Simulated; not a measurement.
Values are calculated unless marked as measured or tabulated.
All-electron atom: Md II in [Xe] 4f14 5d10 5f13 6s1 6p6 7s2 (not the ground configuration). Level of theory: Dirac Kohn-Sham, LDA (Slater exchange, Perdew-Wang correlation), spin-unpolarised, spherical densities, finite nucleus; open shells are shared between the two j in proportion to 2j + 1; Fermi nuclear charge, rms radius 5.89 fm (estimated from 0.836 A^(1/3) + 0.57 fm) (a radial shooting solver on a logarithmic mesh with Libxc functionals).

Normalised radial functions P(r) = r R(r) (large component), r in bohr:

```
   r/bohr * 6p1/2 (the largest magnitude, 0.992, reaches the edge; | marks zero)
 0.001757                             |*
   0.0024                             |*
 0.003305                             | *
 0.004515                             | *
 0.006218                             |  *
 0.008495                             |   *
   0.0117                             |   *
  0.01598                             |    *
  0.02201                             |    *
  0.03007                             |   *
  0.04108                             |*
  0.05657                         *   |
  0.07728                      *      |
   0.1064                        *    |
   0.1454                             |  *
   0.2002                             |         *
   0.2735                             |    *
   0.3767                   *         |
   0.5146               *             |
   0.7087                             |   *
   0.9682                             |                      *
    1.333                             |                          *
    1.822                             |                *
    2.489                             |      *
    3.427                             |*
    4.682                             *
    6.448                             *
    8.809                             *
```

6p1/2: eigenvalue -49.740 eV, 4 radial nodes at r = 0.0443, 0.132, 0.305, 0.674 bohr, <r> = 1.35 bohr, 90 % of the charge inside 1.95 bohr.

Cost: the calculation behind this took 0.18 s (wall time) on one thread (processor not recorded).
